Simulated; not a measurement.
Reaction (cleavage of the Si–P bond): `[SiH3]C[SiH2]P` + NH₃ → `N[SiH2]C[SiH3]` + PH₃

Gas-phase electronic energies from the program, PBE0-D4/def2-TZVP geometries. CBS: MP2 limit from def2 TZ/QZ plus the TZ coupled-cluster correction, frozen cores. This one scheme is used for every species. Functionals use def2-TZVPP. One conformer a species, not always the lowest.

CCSD(T)/CBS gives -23.9 kJ/mol.

Task: Another level gave -29.9 kJ/mol. Which?
A. LDA (SPW92)/def2-TZVPP
B. B2PLYP/def2-TZVPP
C. CAM-B3LYP/def2-TZVPP
D. PBE/def2-TZVPP

Result: B. B2PLYP -29.9, CAM-B3LYP -36.2, LDA (SPW92) -19.7, PBE -14.3 kJ/mol.

Largest T1 diagnostic among the species: 0.013.

At CCSD(T), def2-SVP lies −4.0 kJ/mol from the extrapolated value and def2-TZVPP −2.5 kJ/mol. The D4 term adds +4.4 kJ/mol with B3LYP and +2.5 kJ/mol with PBE0; it sums over pairs of atoms, weighted by their polarisabilities, and B3LYP, whose exchange is more repulsive, gets the larger term. In def2-TZVPP, CCSD(T) changes the Hartree–Fock value by +17.3 kJ/mol (the triples alone add +3.4 kJ/mol) and MP2 changes it by +16.9 kJ/mol.

CCSD(T)/CBS has its own doubt, a few kJ/mol and more with outer-core shells, so smaller differences from it don't rank the levels.

B3LYP here is the variant with VWN-RPA as its local correlation; programs differ in this.

Wall-clock times of runs on species here (4 to 13 atoms): PBE0-D4/def2-TZVPP single point (4 runs), 0.46 to 4.7 s each; PBE0-D4/def2-TZVP vibrational analysis (4 runs), 7.5 s to 2.8 min each. They ran on 2 to 4 threads of various AMD EPYC and Arm Neoverse processors (where recorded). Some hosts were shared with other jobs. The program was a development build.
